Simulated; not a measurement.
`OB[SiH](F)[AlH2]` + H₂O → `O[SiH](F)[AlH2]` + `BO` at 400 K and 1 bar (formal hydrolysis of the Si–B bond).

Program: an electronic-structure code. Geometries: PBE0-D4/def2-TZVP. ΔE: electronic, gas phase. CCSD(T)/CBS is the MP2 limit (def2-TZVPP, def2-QZVPP) plus CCSD(T) − MP2 in def2-TZVPP, frozen cores. This one scheme is used for every species. One conformer a species, not always the lowest.

```tsv
species	CCSD(T)/CBS energy (Eh)	H − E (kJ/mol)	S (J/(mol·K))
`OB[SiH](F)[AlH2]`	-733.93198	177.0	424.1
H₂O	-76.37941	69.8	198.6
`O[SiH](F)[AlH2]`	-708.55508	135.4	378.3
`BO`	-101.80414	108.2	244.0
```

H − E and S are ideal-gas, rigid-rotor, harmonic terms from PBE0-D4/def2-TZVP, for one conformer and one mirror image of each species. 1 Eh = 2625.50 kJ/mol, R = 8.31446 J/(mol·K).

By hand: ΔE, ΔH, ΔS and ΔG.

ΔE = (-708.55508) + (-101.80414) − (-733.93198) − (-76.37941) = -0.04783 Eh = -125.6 kJ/mol. Δ(H − E) = 135.4 + 108.2 − 177.0 − 69.8 = -3.2, so ΔH = -128.8 kJ/mol. ΔS = 378.3 + 244.0 − 424.1 − 198.6 = -0.4 J/(mol·K). ΔG = -128.8 − 400 × (-0.4)/1000 = -128.6 kJ/mol.

By hand: the equilibrium constant, and the temperature at which ΔG would vanish if ΔH and ΔS stayed fixed.

log₁₀ K = −ΔG/(RT ln 10) = 16.8. ΔG = 0 at ΔH/ΔS = 322000 K, far beyond where these terms or the molecules hold.

The number of gas molecules stays the same, so ΔS is small and ΔH decides. A doubt of 5 kJ/mol in ΔE shifts log₁₀ K by 0.7 here. Other conformers and mirror images would add mixing entropy, several J/(mol·K) or more a flexible species. Modes under 60 cm⁻¹, often nearly free rotors, make the harmonic entropy too high. These are equilibria of isolated gas molecules and say nothing of rates. Largest T1 diagnostic: 0.014 (customary marks: 0.02 for closed shells, 0.045 for open ones).

Wall-clock times of runs on species here (3 to 10 atoms): PBE0-D4/def2-TZVPP single point (4 runs), 0.2 to 3.7 s each; MP2/def2-QZVPP single point (2 runs), 14 to 26 s each; PBE0-D4/def2-TZVP relaxation (4 runs), 0.8 to 60 s each; PBE0-D4/def2-TZVP vibrational analysis (4 runs), 0.8 s to 2.5 min each. They ran on 2 to 4 threads of Arm Neoverse V2 or virtual AMD Turin (where recorded). Some hosts were shared, so the times are rough. The program was a development build.
